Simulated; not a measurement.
`C[SiH]1[AlH][GeH2]1` at its PBE0-D4/def2-TZVP geometry, where that method's forces vanish. Total charge 0; spin multiplicity 1.

```xyz
11

C    -0.6532   -1.1613    1.5942
Si    0.3728   -0.1199    0.4135
Al    1.3536   -0.1717   -1.7748
Ge   -0.2853    1.5647   -1.1697
H    -0.0359   -1.9382    2.0512
H    -1.0703   -0.5358    2.3865
H    -1.4757   -1.6422    1.0626
H     1.4781    0.5943    1.1375
H     2.2314   -0.8274   -2.9254
H    -0.3361    3.0695   -0.8522
H    -1.5796    1.1679   -1.9232
```

Task: What forces (eV/Å) does ωB97M-V/def2-TZVPP give on these atoms? (An estimate is asked.)

Result: the program gave:
```
C1  -0.019 -0.005  0.022
Si2  0.101  0.081 -0.002
Al3  0.020 -0.033 -0.063
Ge4 -0.007  0.009 -0.011
H5  -0.054  0.060 -0.032
H6   0.029 -0.058 -0.058
H7   0.056  0.030  0.045
H8  -0.108 -0.064 -0.068
H9  -0.102  0.089  0.134
H10  0.002 -0.128 -0.025
H11  0.082  0.021  0.057
```

Wall-clock times of runs on this molecule (11 atoms): PBE0-D4/def2-TZVPP single point, 3.9 s; wB97M-V/def2-TZVPP single point, 16 s; PBE0-D4/def2-TZVP relaxation, 36 s. They ran on 4 threads of Arm Neoverse V1. The hosts were shared, and the program was a development build.
